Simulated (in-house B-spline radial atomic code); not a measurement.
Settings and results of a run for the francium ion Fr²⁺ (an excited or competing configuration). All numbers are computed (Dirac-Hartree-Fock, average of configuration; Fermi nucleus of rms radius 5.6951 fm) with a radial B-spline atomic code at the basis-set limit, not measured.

Command:
```bash
python run_scf.py task.json out
```
Settings (nuclear radius in fm, mass in u):
```
Z                87
configuration    [Kr] 4d9 4f14 5s2 5p6 5d10 6s2 6p5 8f1
hamiltonian      dirac
method           hf
spin_polarised   False
nucleus          fermi
rms_radius       5.6951
atomic_mass      223.01973
speed_of_light   137.035999084
```

Output (hartree, bohr):
```
 radial grid: 89 intervals, B-splines of order 8, outer radius 102 bohr

 iter        energy (Eh)    residual
    1      -24281.973928    1.33e+00
    2      -24284.608674    8.01e-02
    3      -24284.744928    2.88e-02
    4      -24284.758257    1.36e-02
    5      -24284.760424    3.09e-03
    6      -24284.760535    4.49e-04
    7      -24284.760539    2.25e-04
    8      -24284.760540    1.46e-05
    9      -24284.760540    4.83e-07

 total energy                    -24284.76054
 kinetic                           28902.5096
 electron-nucleus                 -61837.4057
 electron-electron                  8650.1355

 first-order corrections (not in the total)
   Gaunt                            34.2565
   retardation                      -3.6251
   frequency dependence             -0.7602
   self-energy                      26.7315
   Uehling                          -6.1395
   Wichmann-Kroll                    0.3056
   recoil                            0.0349

 orbital      occ     eigenvalue          <r>       <r^2>       <1/r>       r_max    small
 1s1/2      2.000     -3744.6575    0.0148021 0.000305668     111.259    0.008956  1.12e-01
 2s1/2      2.000      -692.6752    0.0614527  0.00454149     27.8238     0.05274  2.61e-02
 2p1/2      2.000      -665.6743    0.0501763  0.00317293     27.7325     0.03821  2.62e-02
 2p3/2      4.000      -558.6165     0.059691  0.00434181     21.3549     0.04648  2.26e-02
 3s1/2      2.000      -175.2495     0.159589   0.0292996     10.1887      0.1484  8.90e-03
 3p1/2      2.000      -163.0679     0.150565   0.0265333     10.0846       0.138  8.84e-03
 3p3/2      4.000      -138.4813     0.167696   0.0326978     8.41408      0.1544  7.81e-03
 3d3/2      4.000      -118.9824     0.145506    0.024865     8.28986      0.1195  7.66e-03
 3d5/2      6.000      -113.9005      0.15066   0.0265306     7.93363       0.124  7.39e-03
 4s1/2      2.000       -45.2943     0.348861    0.137409     4.34753      0.3316  3.14e-03
 4p1/2      2.000       -39.8369     0.348596    0.138284     4.23703      0.3285  3.04e-03
 4p3/2      4.000       -33.4971     0.382101    0.165844     3.68288      0.3602  2.68e-03
 4d3/2      3.600       -24.7940     0.383998    0.170446     3.48234      0.3503  2.46e-03
 4d5/2      5.400       -23.6013     0.394661    0.179834     3.35903      0.3598  2.36e-03
 4f5/2      6.000       -12.0510     0.388856    0.177855     3.07258      0.3112  2.02e-03
 4f7/2      8.000       -11.7595     0.394167    0.182597     3.02656      0.3154  1.98e-03
 5s1/2      2.000       -10.6176     0.746509    0.622347     1.87123      0.7017  9.23e-04
 5p1/2      2.000        -8.5064     0.783488    0.689038     1.76123      0.7269  8.40e-04
 5p3/2      4.000        -7.1028     0.858416    0.826955     1.56327      0.7943  7.23e-04
 5d3/2      4.000        -3.9002     0.980922     1.09673     1.35571      0.8755  5.74e-04
 5d5/2      6.000        -3.6926       1.0102     1.16297     1.30944      0.9004  5.45e-04
 6s1/2      2.000        -2.3297      1.69417     3.20106    0.771903       1.546  2.08e-04
 6p1/2      1.667        -1.7026      1.87999     3.95468    0.690462       1.695  1.71e-04
 6p3/2      3.333        -1.4660      2.07451     4.80961    0.615631        1.87  1.41e-04
 8f5/2      0.429        -0.1139      17.7161     356.356   0.0872612       19.53  8.40e-06
 8f7/2      0.571        -0.1135      17.7798     359.037   0.0871967       19.62  8.39e-06

 Slater integrals (Eh)
   F0(4d3/2,4d3/2)               2.341930
   F2(4d3/2,4d3/2)               1.186179
   F0(4d3/2,4d5/2)               2.309285
   F2(4d3/2,4d5/2)               1.170562
   G2(4d3/2,4d5/2)               1.163706
   G4(4d3/2,4d5/2)               0.784340
   F0(4d3/2,6p1/2)               0.632223
   G1(4d3/2,6p1/2)               0.017054
   F0(4d3/2,6p3/2)               0.574404
   F2(4d3/2,6p3/2)               0.067443
   G1(4d3/2,6p3/2)               0.013764
   G3(4d3/2,6p3/2)               0.014482
   F0(4d3/2,8f5/2)               0.086075
   F2(4d3/2,8f5/2)               0.003489
   G1(4d3/2,8f5/2)               0.000647
   G3(4d3/2,8f5/2)               0.000651
   F0(4d3/2,8f7/2)               0.086036
   F2(4d3/2,8f7/2)               0.003490
   G3(4d3/2,8f7/2)               0.000662
   G5(4d3/2,8f7/2)               0.000543
   F0(4d5/2,4d5/2)               2.278352
   F2(4d5/2,4d5/2)               1.157685
   F4(4d5/2,4d5/2)               0.779975
   F0(4d5/2,6p1/2)               0.631209
   (list cut)
```

Cost of the run: 3.7 s on 1 thread of x86-64 server CPU (shared host).

For the Dirac Hamiltonian the kinetic term is c α·p + (β - 1)c².
